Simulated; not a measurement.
Saddle point of CH$_{10}$BNSi, closed shell (BSiH₅ ([BH2][SiH3]) + CH₅N ([CH3][NH2]) → CH₆BN ([BH2][NH][CH3]) + SiH₄; bonds formed: Si2–H5; dative contacts that become bonds: B1–N6; bonds broken: B1–Si2, H5–N6), PBE0-D4/def2-TZVP structure:

B1  (-0.807, -0.072, 0.516)
Si2  (0.582, -1.745, 0.908)
H3  (-1.461, -0.661, -0.306)
H4  (-1.261, 0.056, 1.620)
H5  (0.555, 0.033, 0.461)
N6  (-0.046, 1.185, -0.001)
C7  (0.028, 1.420, -1.422)
H8  (1.227, -2.355, -0.288)
H9  (1.623, -1.621, 1.969)
H10  (-0.486, -2.652, 1.396)
H11  (-0.120, 2.007, 0.574)
H12  (0.416, 0.525, -1.918)
H13  (-0.955, 1.634, -1.862)
H14  (0.707, 2.245, -1.649)
(Å)

Energies are electronic, without zero-point energy. Barriers and step energies count from the start structure reached by relaxing down the imaginary mode; all methods use the PBE0-D4 structures, on which another method's saddle can fall below an end. Computed with an electronic-structure code (basis: def2-TZVPP, with def2-QZVPP for the basis limit); correlated methods freeze the cores. B3LYP uses VWN-RPA correlation. Extrapolation: Hartree–Fock as exp(−7.88 √X), correlation as X^−2.97.

```csv
method,barrier (eV),step energy (eV)
SPW92,1.500,0.204
PBE-D4,1.591,-0.064
BLYP-D4,1.684,-0.372
r2SCAN-D4,?,-0.145
B97M-V,1.827,-0.172
PBE0-D4,1.758,-0.049
B3LYP-D4,1.808,-0.339
r2SCAN0-D4,1.817,-0.123
BHLYP-D4,2.006,-0.357
CAM-B3LYP-D4,1.875,-0.318
wB97X-V,?,-0.205
wB97M-V,?,-0.243
B2PLYP,1.845,-0.344
PBE-QIDH,1.875,-0.091
RPA on PBE,1.923,-0.295
HF,2.307,-0.685
MP2,1.866,-0.216
CCSD,2.014,-0.273
CCSD(T),1.941,-0.228
```

(1) Fill in the withheld barriers. (An estimate is asked for; the value comes from the calculation.)

The T1 diagnostic stays at or below 0.013.

Answers

(1) The calculation gives: wB97X-V 1.892; r2SCAN-D4 1.701; wB97M-V 1.868 eV. Each is the energy of the saddle less that of the start structure, by the same method.

For comparison, the barrier by CCSD(T) at an estimated basis limit (MP2 extrapolated from triple and quadruple zeta, plus CCSD(T) − MP2 in triple zeta) is 1.901 eV.

Labels in which every atom is bracketed show which atoms are joined, not bond orders.

For scale, one of the runs: CCSD(T)/def2-TZVPP, 275 basis functions, launched by `dft run in.yaml --threads 4 --pin off --events-out ev --progress --plain --max-ram 9574MiB`. The run took 2.7 min on 4 CPU threads of an Arm Neoverse V1 (shared host), with 7.4 GiB of host memory at its peak.
